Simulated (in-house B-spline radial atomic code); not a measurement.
# The curium ion Cm⁺: [Ar] 3d10 4s2 (4p1/2)2 (4p3/2)3 4d10 4f14 5s2 5p6 5d10 5f7 6s2 6p6 6d1 7s2 (with a hole in an inner shell)

Method: Dirac-Kohn-Sham PBE0, spherical fractional occupations, Fermi nucleus of rms radius 5.81532 fm. Calculated with a B-spline radial code for spherical atoms.

Screening seen three ways: the hydrogenic charge with the same mean radius, Z_r = [3n² - l(l+1)]/(2<r>), the one with the same energy, Z_e = n√(-2ε), and Slater's rules. Values are occupation-weighted means over j. An effective charge above Z reflects the relativistic contraction of the inner shells.

```csv
shell,electrons,ε (eV),<r> (bohr),Z_r,Z_e,Slater
1s,2,-128630,0.01281,117.10,97.23,95.70
2s,2,-24512,0.05289,113.44,84.89,91.85
2p,6,-20529,0.04974,100.52,77.69,91.85
3s,2,-6328.5,0.1379,97.88,64.70,84.75
3p,6,-5210.3,0.1421,87.99,58.71,84.75
3d,10,-4109.2,0.1311,80.08,52.14,74.85
4s,2,-1692,0.298,80.54,44.61,68.60
4p,5,-1337.2,0.3176,72.42,39.65,68.60
4d,10,-909.64,0.3334,62.99,32.71,57.85
4f,14,-514.06,0.3251,55.37,24.59,46.45
5s,2,-404.08,0.6098,61.49,27.25,39.20
5p,6,-282.16,0.6812,53.58,22.77,39.20
5d,10,-143.67,0.7924,43.54,16.25,25.85
6s,2,-71.468,1.323,40.81,13.75,13.30
6p,6,-40.223,1.613,32.86,10.32,13.30
5f,7,-20.38,1.136,27.72,6.12,16.90
7s,2,-11.878,3.369,21.82,6.54,4.00
6d,1,-9.1471,2.613,19.52,4.92,4.00
```

The least bound orbital is 6d5/2 at -8.831 eV, while the most diffuse is 7s1/2 (<r> = 3.369 bohr against 2.668 bohr): energy order and size order differ. The part-filled 4p shell lies below the filled 7s shell in orbital energy.

For the 1s electron the small component carries 14.1 % of the norm, the zero-frequency Breit interaction raises the level by 593.5 eV, self-energy by 417.6 eV, and vacuum polarisation lowers it by 111.1 eV.

Caution: exact exchange at fractional occupations of open shells leaves self-interaction of up to several eV.

Timing: the calculation behind this took 3.2 s of wall time on one thread (processor not recorded).
